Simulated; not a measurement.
Lv, configuration [Rn] 5f14 6d10 7s1 7p5 (a chosen configuration; the ground configuration is not known).

Method: Dirac Kohn-Sham, BLYP, spin-unpolarised, spherical densities, point nucleus; open shells are shared between the two j in proportion to 2j + 1; computed with a radial shooting solver on a logarithmic mesh with Libxc functionals.

Energy parts (hartree):
part                        energy
total                  -52517.1121
kinetic                 81610.3978
electron-nucleus      -151720.2690
Hartree                 18357.6124
exchange-correlation     -764.8533

Orbitals (lengths in bohr, moments of r in powers of bohr):
orbital,occ.,eigenvalue (hartree),<r>
1s1/2,2,-7849.730,0.009004
2s1/2,2,-1626.096,0.03702
2p1/2,2,-1574.540,0.02852
2p3/2,4,-1080.138,0.04282
3s1/2,2,-439.1328,0.09916
3p1/2,2,-416.8505,0.09169
3p3/2,4,-296.3584,0.1172
3d3/2,4,-266.6244,0.09966
3d5/2,6,-247.2943,0.1064
4s1/2,2,-127.9774,0.2132
4p1/2,2,-117.5469,0.2092
4p3/2,4,-82.79487,0.2553
4d3/2,4,-68.21059,0.2463
4d5/2,6,-62.90694,0.2580
4f5/2,6,-43.82185,0.2369
4f7/2,8,-42.24318,0.2424
5s1/2,2,-34.70094,0.4196
5p1/2,2,-30.07695,0.4263
5p3/2,4,-19.85795,0.5148
5d3/2,4,-13.60952,0.5399
5d5/2,6,-12.22191,0.5649
5f5/2,6,-4.76338,0.6351
5f7/2,8,-4.45046,0.6499
6s1/2,2,-7.11263,0.8384
6p1/2,2,-5.38881,0.8887
6p3/2,4,-3.05290,1.108
6d3/2,4,-1.12437,1.355
6d5/2,6,-0.91760,1.446
7s1/2,1,-0.83360,1.933
7p1/2,1.66667,-0.42168,2.294
7p3/2,3.33333,-0.16639,3.256

The highest occupied level is 7p3/2 at -4.528 eV. Summed over all electrons, <r^2> = 100.8 bohr^2, which gives a Langevin (diamagnetic) susceptibility term of -79.9 x 10^-6 cm^3/mol. The density falls to 0.001 e/bohr^3 at r = 5.01 bohr.

Run time: the calculation behind this took 0.32 s on one thread (processor not recorded).
